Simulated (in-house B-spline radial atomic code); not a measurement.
A radial electron density 4πr²n(r) was computed for an atom or ion in its tabulated ground configuration with an all-electron radial atomic-structure program (B-spline basis); method: Dirac-Hartree-Fock, average of configuration. Columns: r (bohr), 4πr²n(r) (electrons per bohr), bar.

```
0.000189     6.16 #
0.000222    7.782 ##
0.000262    9.818 ##
0.000309    12.29 ###
0.000364    15.26 ###
0.000429    18.86 ####
0.000506    23.19 #####
0.000596    28.32 ######
0.000703    34.46 ########
0.000828    41.62 #########
0.000976       50 ###########
 0.00115    59.64 #############
 0.00136    70.87 ################
  0.0016    83.05 ###################
 0.00188    96.29 ######################
 0.00222    110.9 #########################
 0.00262    125.9 ############################
 0.00309    140.8 ################################
 0.00364    154.5 ###################################
 0.00429    166.4 ######################################
 0.00505    175.1 ########################################
 0.00595    179.8 #########################################
 0.00702    179.9 #########################################
 0.00827    175.4 ########################################
 0.00975    167.7 ######################################
  0.0115    158.9 ####################################
  0.0135    152.7 ###################################
   0.016    151.9 ##################################
  0.0188    158.6 ####################################
  0.0222      172 #######################################
  0.0261    186.4 ##########################################
  0.0308    194.5 ############################################
  0.0363    187.7 ##########################################
  0.0428    163.6 #####################################
  0.0504    128.8 #############################
  0.0595    96.32 ######################
  0.0701    79.85 ##################
  0.0826    80.83 ##################
  0.0973    87.63 ####################
   0.115    84.31 ###################
   0.135    65.75 ###############
   0.159    39.28 #########
   0.188    16.97 ####
   0.221     5.38 #
   0.261    1.109 
   0.308    0.145 
   0.363  0.01134 
   0.427 0.0004977
```

Question: Which atom or ion is it?
A. Sg88+
B. Sg89+
C. Bh88+
D. Sg87+

Answer: A. The area under the curve, ∫4πr²n dr = ∫r·4πr²n d(ln r) on this logarithmic grid, is 18 electrons, which only this option has. The configuration is [Ne] 3s2 3p6.

A run of the calculation behind this took 0.7 s (wall time) on one thread (processor not recorded).
